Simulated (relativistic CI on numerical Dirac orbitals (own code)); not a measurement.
# What each ingredient does to the levels of Cf XCIII

Base calculation: Dirac-Coulomb-Breit CI, separate exchange-only KLI orbitals for each configuration, model QED (radiative potential, 1s self-energy scaled to tabulated hydrogen-like ionisation energies), unscaled Slater integrals.

CI space (outside the closed core 1s2): 2s2.2p2, 2s.2p3, 2p4, 2s2.2p.3s, 2s2.2p.3p, 2p3.3s, 2s2.2p.3d, 2p3.3p, 2p3.3d, 2s.2p2.3s, 2s.2p2.3p, 2s.2p2.3d, 2s2.2p.4s, 2s2.2p.4p, 2s2.2p.4d, 2s2.2p.4f. Levels of other configurations are missing.

Variants: (1) valence Slater integrals scaled by 0.9; (2) only the first 3 configurations; (3) non-relativistic limit. Shifts of the energy above 2s2.2p2 3P_0, in eV, for the lowest level and the first level of each name with at least 55 % of one term (blank where a level changes its place among those of its configuration and J or its character, or is not in the variant):

```tsv
Level	Base	Δ(1)	Δ(2)	Δ(3)
2s2.2p2 3P_0	0.0	0.0	0.0	0.0
2s2.2p2 3P_1	5482.7	+4.2	-1.4	-5482.7
2s2.2p2 1D_2	5497.8	+0.7	-1.4	
2s2.2p2 3P_2	11046.4	+3.9	-1.9	
2s2.2p2 1S_0	11143.4	-3.5	-2.2	-11030.3
2s.2p3 3D°_3	11475.9	+6.3	-1.9	-11165.8
2s.2p3 3P°_0	11590.4	+0.1	-2.0	-11225.5
2s.2p3 1D°_2	11625.6	-6.8	-1.4	
2s.2p3 3P°_1	11633.1	-5.8	-1.8	
2p4 3P_2	12151.3	+1.0	-1.2	-11430.8
2p4 1S_0	12250.4	-6.8	-0.9	
2p4 3P_1	17677.7	+4.1	-1.8	-16957.1
2p4 1D_2	17692.9	+0.6	-1.7	-16918.1
2s2.2p.3s 3P°_0	20893.1	+2.6		-4049.6
```

At this charge energies of transitions that change n are usually good to better than 1 %, and those within a shell (Δn = 0) to a few per cent.

Ionisation energy from the two ground configurations alone: base 36457.6 eV. The NIST ASD value (theoretical) is 36500 eV.

LS names give the leading component of a level, which can be under half, so a name can repeat, a term be missing and a line seem to break the LS rules.

Cost: 4 timed runs behind this took 0.05 to 0.73 s of wall time each, on one thread (processor not recorded).
